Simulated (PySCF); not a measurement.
C4H6BFO, SMILES CB1CO/C1=C\F.

Geometry optimised at B3LYP-D3(BJ)/def2-SVP. The structure was generated by enumeration; whether it is a known compound was not checked.

Vertical ionisation energy (IE) and electron affinity (EA) in eV. Rows of orbital energies are one-electron estimates. Where ΔSCF, EOM or ADC give a negative EA the extra electron is unbound and the value depends on the basis.

```json
[
 {"level": "−ε(HOMO), −ε(LUMO), r2SCAN/def2-TZVP (PySCF)", "IE": "[?]", "EA": "[?]"},
 {"level": "−ε(HOMO), −ε(LUMO), PBE/def2-TZVP (PySCF)", "IE": "5.41", "EA": "2.55"}
]
```

Q: Fill in the missing entries. (An estimate is asked for; the answer gives what the named calculation found.)

A: 
- −ε(HOMO), −ε(LUMO), r2SCAN/def2-TZVP (PySCF), IE: 5.60
- −ε(HOMO), −ε(LUMO), r2SCAN/def2-TZVP (PySCF), EA: 2.32
